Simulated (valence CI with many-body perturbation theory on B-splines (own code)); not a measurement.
E1 line list for Cn⁹⁷⁺

Level of theory: valence CI with perturbative core correlation (CI+MBPT): five valence electrons over a frozen Dirac-Fock core [Ne], radial functions for each j: 9 s, 9 p, 8 d, 6 f, 3 g, 1 h, with the one-electron correlation potential Σ1, the two-electron term Σ2, the three-electron term Σ3, Breit, model QED; selected CI, second order for the rest (own B-spline code, finite nucleus).

No measured spectrum was set against this ion. As an estimate, large intervals hold to a few tenths of a per cent, small ones and those within an open d or f shell to about a per cent. Among the levels kept, up to 620 cm⁻¹ of a level comes from second order outside the variational space, and about a tenth of that is noise between levels of different J, which matters for small intervals. The start configuration was taken from a lighter ion of the sequence.

Lines 51 to 100 of 224 in falling wavelength, among levels below 4493.3 eV, chosen from the strongest by gf and those to the six lowest levels. Wavelengths and rates use the calculated energies. Electric multipoles are in the length gauge, E1 and E2 with the static RPA response of the core. Weak lines are less certain than strong ones. Lines between different terms over intervals too small for the method are left out, as are lines whose strength nearly cancels. The highest levels of a list are the least certain.

Levels are named by their leading jj configuration (3d3/2^4 stands for four electrons in 3d with j = 3/2), which in mixed levels can hold well under half, so a name can repeat and another be missing. Letters in brackets count levels of one name in rising energy.

```tsv
λ vac (Å)	Upper	Lower	A (s⁻¹)	log gf	Branch %
33.04	(3s 3p1/2^2 3p3/2 3d3/2) J=3/2 [b]	(3s^2 3p1/2 3p3/2 3d3/2) J=3/2 [b]	5.31e+10	-1.46	0.2
32.88	(3s 3p1/2^2 3p3/2 3d3/2) J=3/2 [b]	(3s^2 3p1/2 3p3/2 3d3/2) J=1/2 [a]	5.09e+10	-1.48	0.2
32.87	(3s^2 3p1/2 3d3/2^2) J=5/2	(3s^2 3p1/2 3p3/2 3d3/2) J=3/2 [b]	1.63e+10	-1.80	0.1
32.70	(3s^2 3p1/2 3d3/2 3d5/2) J=9/2	(3s^2 3p1/2 3p3/2 3d5/2) J=7/2 [b]	7.27e+09	-1.93	0.2
32.61	(3s 3p1/2^2 3d3/2^2) J=5/2	(3s^2 3p1/2 3d3/2^2) J=5/2	4.51e+10	-1.37	10.3
32.46	(3s 3p1/2^2 3p3/2 3d5/2) J=7/2 [a]	(3s^2 3p1/2 3p3/2 3d5/2) J=7/2 [a]	1.31e+10	-1.78	0.2
32.45	(3s 3p1/2^2 3d3/2^2) J=5/2	(3s 3p1/2^2 3p3/2 3d3/2) J=3/2 [b]	5.85e+10	-1.26	13.4
32.43	(3s^2 3p1/2 3p3/2 3d3/2) J=3/2 [b]	(3s^2 3p1/2 3p3/2^2) J=5/2	9.25e+10	-1.23	0.4
32.35	(3s^2 3p1/2 3d3/2 3d5/2) J=3/2 [a]	(3s^2 3p1/2 3p3/2 3d5/2) J=5/2 [b]	1.45e+10	-2.04	0.2
32.34	(3s 3p1/2^2 3p3/2 3d5/2) J=7/2 [b]	(3s^2 3p1/2 3p3/2 3d5/2) J=9/2	1.00e+11	-0.90	0.2
32.13	(3s^2 3p1/2 3p3/2 3d3/2) J=5/2 [a]	(3s^2 3p1/2 3p3/2^2) J=3/2	2.22e+09	-2.69	1.2
32.03	(3s 3p1/2^2 3p3/2^2) J=1/2	(3s^2 3p1/2 3p3/2^2) J=3/2	3.54e+08	-3.96	0.0
31.99	(3s^2 3p1/2 3p3/2 3d3/2) J=7/2	(3s^2 3p1/2 3p3/2^2) J=5/2	8.08e+09	-2.00	28.9
31.98	(3s 3p1/2^2 3p3/2 3d3/2) J=3/2 [b]	(3s^2 3p1/2 3p3/2 3d3/2) J=5/2 [a]	6.10e+10	-1.43	0.3
31.82	(3s^2 3p1/2 3d3/2^2) J=5/2	(3s^2 3p1/2 3p3/2 3d3/2) J=5/2 [a]	1.09e+10	-2.00	0.1
31.60	(3s 3p1/2^2 3p3/2 3d3/2) J=3/2 [a]	(3s 3p1/2^2 3p3/2^2) J=5/2	4.78e+10	-1.54	1.2
31.48	(3s^2 3p1/2 3d3/2 3d5/2) J=5/2 [a]	(3s^2 3p1/2 3p3/2 3d5/2) J=3/2 [a]	1.57e+10	-1.85	0.2
31.30	(3s^2 3p1/2^2 3d3/2) J=3/2	(3s^2 3p1/2^2 3p3/2) J=3/2	3.37e+10	-1.70	100.0
31.26	(3s^2 3p1/2 3p3/2 3d3/2) J=1/2 [a]	(3s^2 3p1/2 3p3/2^2) J=3/2	1.72e+10	-2.30	0.4
31.20	(3s 3p1/2^2 3p3/2 3d3/2) J=1/2 [b]	(3s^2 3p1/2 3p3/2 3d3/2) J=3/2 [b]	1.58e+11	-1.34	0.3
31.13	(3s^2 3p1/2 3p3/2 3d3/2) J=3/2 [b]	(3s^2 3p1/2 3p3/2^2) J=3/2	4.62e+08	-3.57	0.0
31.10	(3s 3p1/2^2 3d3/2^2) J=1/2	(3s 3p1/2^2 3p3/2 3d3/2) J=1/2 [b]	8.69e+10	-1.60	29.6
31.00	(3s 3p1/2^2 3p3/2 3d5/2) J=3/2 [b]	(3s^2 3p1/2 3p3/2 3d5/2) J=5/2 [a]	2.23e+10	-1.89	0.1
30.99	(3s 3p1/2^2 3p3/2 3d3/2) J=3/2 [b]	(3s^2 3p1/2 3p3/2 3d3/2) J=3/2 [a]	1.92e+10	-1.96	0.1
30.95	(3s^2 3p1/2 3d3/2^2) J=1/2	(3s^2 3p1/2 3p3/2 3d3/2) J=1/2 [b]	4.81e+10	-1.86	0.0
30.86	(3s 3p1/2^2 3p3/2 3d5/2) J=7/2 [b]	(3s^2 3p1/2 3p3/2 3d5/2) J=7/2 [a]	4.58e+10	-1.28	0.1
30.58	(3s 3p1/2^2 3d3/2^2) J=3/2	(3s 3p1/2^2 3p3/2 3d3/2) J=3/2 [a]	3.97e+10	-1.65	17.6
30.48	(3s 3p1/2^2 3d3/2^2) J=5/2	(3s 3p1/2^2 3p3/2 3d3/2) J=7/2	2.44e+10	-1.69	5.6
30.47	(3s^2 3p1/2 3d3/2 3d5/2) J=3/2 [a]	(3s^2 3p1/2 3p3/2 3d5/2) J=5/2 [a]	1.80e+10	-2.00	0.2
30.29	(3s 3p1/2^2 3p3/2 3d3/2) J=7/2	(3s 3p1/2^2 3p3/2^2) J=5/2	1.81e+10	-1.70	4.5
29.58	(3s 3p1/2^2 3p3/2 3d3/2) J=5/2 [b]	(3s^2 3p1/2 3p3/2 3d3/2) J=7/2	3.83e+10	-1.52	0.0
29.51	(3s^2 3p1/2 3d3/2 3d5/2) J=7/2 [a]	(3s^2 3p1/2 3p3/2 3d5/2) J=7/2 [a]	9.39e+09	-2.01	0.1
29.47	(3s 3p1/2^2 3d3/2^2) J=1/2	(3s 3p1/2^2 3p3/2 3d3/2) J=3/2 [b]	3.77e+10	-2.01	12.8
29.38	(3s^2 3p1/2 3d3/2 3d5/2) J=9/2	(3s^2 3p1/2 3p3/2 3d5/2) J=9/2	3.76e+10	-1.31	1.1
29.09	(3s 3p1/2^2 3d3/2^2) J=5/2	(3s 3p1/2^2 3p3/2 3d3/2) J=5/2 [a]	1.94e+10	-1.83	4.4
28.39	(3s 3p1/2^2 3p3/2 3d3/2) J=5/2 [b]	(3s^2 3p1/2 3p3/2 3d3/2) J=5/2 [a]	1.90e+10	-1.86	0.0
28.23	(3s^2 3p1/2 3d3/2^2) J=3/2	(3s^2 3p1/2 3p3/2 3d3/2) J=5/2 [b]	2.88e+10	-1.86	0.0
27.70	(3s^2 3p1/2 3p3/2 3d3/2) J=1/2 [b]	(3s^2 3p1/2 3p3/2^2) J=1/2	8.52e+09	-2.71	0.0
27.60	(3s^2 3p1/2 3p3/2 3d3/2) J=5/2 [b]	(3s^2 3p1/2 3p3/2^2) J=5/2	9.09e+09	-2.21	0.0
27.21	(3s^2 3p1/2 3p3/2 3d3/2) J=3/2 [c]	(3s^2 3p1/2 3p3/2^2) J=1/2	4.73e+09	-2.68	0.0
26.65	(3s^2 3p1/2 3p3/2 3d3/2) J=5/2 [b]	(3s^2 3p1/2 3p3/2^2) J=3/2	3.12e+09	-2.70	0.0
25.63	(3s^2 3p1/2 3p3/2 3d3/2) J=3/2 [c]	(3s^2 3p1/2 3p3/2^2) J=5/2	1.65e+10	-2.19	0.0
25.22	(3s^2 3p1/2 3p3/2 3d3/2) J=1/2 [b]	(3s^2 3p1/2 3p3/2^2) J=3/2	2.41e+10	-2.34	0.0
24.81	(3s^2 3p1/2 3p3/2 3d3/2) J=3/2 [c]	(3s^2 3p1/2 3p3/2^2) J=3/2	1.76e+09	-3.19	0.0
15.07	(3s 3p1/2^2 3p3/2 3d5/2) J=3/2 [a]	(3s^2 3p1/2 3p3/2 3d3/2) J=3/2 [c]	2.17e+11	-1.53	1.7
14.93	(3s 3p1/2^2 3p3/2 3d5/2) J=3/2 [a]	(3s^2 3p1/2 3p3/2 3d3/2) J=1/2 [b]	1.19e+11	-1.80	0.9
14.62	(3s 3p1/2^2 3p3/2 3d5/2) J=7/2 [a]	(3s^2 3p1/2 3p3/2 3d3/2) J=5/2 [b]	1.26e+11	-1.49	2.3
14.33	(3s^2 3p1/2 3d3/2 3d5/2) J=5/2 [b]	(3s^2 3p1/2 3p3/2 3d3/2) J=3/2 [c]	1.19e+11	-1.66	0.7
14.30	(3s 3p1/2^2 3p3/2 3d5/2) J=1/2	(3s^2 3p1/2 3p3/2 3d3/2) J=1/2 [b]	3.22e+11	-1.70	8.0
14.28	(3s 3p1/2^2 3p3/2 3d5/2) J=7/2 [b]	(3s^2 3p1/2 3p3/2 3d3/2) J=5/2 [b]	2.11e+11	-1.29	0.4
```

Timing: the calculation behind this took 5.3 min of wall time on one thread of Arm Neoverse N1. The host was shared with other jobs.
